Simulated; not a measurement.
Md52+, 49 electrons, occupied as [Kr] 4d10 4f3. Method: Dirac Kohn-Sham, relativistic LDA (MacDonald-Vosko exchange, VWN5 correlation), spin-unpolarised, spherical densities, finite nucleus; open shells fill j = l - 1/2 first; Fermi nuclear charge, rms radius 5.89 fm (estimated from 0.836 A^(1/3) + 0.57 fm); computed with a radial shooting solver on a logarithmic mesh with Libxc functionals.

Unscreened Slater integrals over Kohn-Sham orbitals (hartree). Large and small components are both included. Empty in this configuration: 4f7/2.

integral           value
F0(4f5/2,4f5/2)   3.4898
F2(4f5/2,4f5/2)   1.8739
F4(4f5/2,4f5/2)   1.2299
F0(4f5/2,4d5/2)   3.2609
F2(4f5/2,4d5/2)   1.6025
F4(4f5/2,4d5/2)   1.0331
G1(4f5/2,4d5/2)   1.5498
G3(4f5/2,4d5/2)   1.0903
G5(4f5/2,4d5/2)  0.80744
F0(4f5/2,4d3/2)   3.3168
F2(4f5/2,4d3/2)   1.6428
G1(4f5/2,4d3/2)   1.6543
G3(4f5/2,4d3/2)   1.1518
F0(4f5/2,4p3/2)   3.2332
F2(4f5/2,4p3/2)   1.5952
G2(4f5/2,4p3/2)   1.1812
G4(4f5/2,4p3/2)  0.88309
F0(4f5/2,4f7/2)   3.4646
F2(4f5/2,4f7/2)   1.8644
F4(4f5/2,4f7/2)   1.2246
G2(4f5/2,4f7/2)   1.8370
G4(4f5/2,4f7/2)   1.2074
G6(4f5/2,4f7/2)  0.88634
F0(4d5/2,4d5/2)   3.1322
F2(4d5/2,4d5/2)   1.5877
F4(4d5/2,4d5/2)   1.0803
F0(4d5/2,4d3/2)   3.1790
F2(4d5/2,4d3/2)   1.6049
G2(4d5/2,4d3/2)   1.5872
G4(4d5/2,4d3/2)   1.0807
F0(4d5/2,4p3/2)   3.1067
F2(4d5/2,4p3/2)   1.5775
G1(4d5/2,4p3/2)   1.9383
G3(4d5/2,4p3/2)   1.2463
F0(4d5/2,4f7/2)   3.2409
F2(4d5/2,4f7/2)   1.6046
F4(4d5/2,4f7/2)   1.0385
G1(4d5/2,4f7/2)   1.5748
G3(4d5/2,4f7/2)   1.1075
G5(4d5/2,4f7/2)  0.82007
F0(4d3/2,4d3/2)   3.2290
F2(4d3/2,4d3/2)   1.6278
F0(4d3/2,4p3/2)   3.1515
F2(4d3/2,4p3/2)   1.5894
G1(4d3/2,4p3/2)   1.9111
G3(4d3/2,4p3/2)   1.2348
F0(4d3/2,4f7/2)   3.2956
F2(4d3/2,4f7/2)   1.6436
G3(4d3/2,4f7/2)   1.1509
G5(4d3/2,4f7/2)  0.84834
F0(4p3/2,4p3/2)   3.0921
F2(4p3/2,4p3/2)   1.5949
F0(4p3/2,4f7/2)   3.2142
F2(4p3/2,4f7/2)   1.5986
G2(4p3/2,4f7/2)   1.1994
G4(4p3/2,4f7/2)  0.89571
F0(4f7/2,4f7/2)   3.4402
F2(4f7/2,4f7/2)   1.8559
F4(4f7/2,4f7/2)   1.2202
F6(4f7/2,4f7/2)  0.89583

Time and hardware: the run behind this took 0.1 s of wall time on one thread (processor not recorded).
